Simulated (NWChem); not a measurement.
System: B₂H₆; SMILES of its parts B.B

```xyz
8

B      0.0000     0.8812     0.0000
B      0.0000    -0.8812     0.0000
H      0.0000     0.0000     0.9937
H      1.0513     1.4670     0.0000
H     -1.0513     1.4670     0.0000
H      0.0000     0.0000    -0.9937
H      1.0513    -1.4670     0.0000
H     -1.0513    -1.4670     0.0000
```
Atoms are numbered in this order, from 1.

All runs use the structure optimised with PBE0/def2-SVP.

Task: Give the principal values of the shielding tensors (ppm) of B1 from B3LYP/6-311G** (spherical d), GIAO (NWChem), with their diamagnetic and paramagnetic parts as GIAO splits them.

Result: 
```csv
atom,σ11,σ22,σ33,isotropic,diamagnetic,paramagnetic
B1,54.2,66.1,129.1,83.1,195.2,-112.1
```
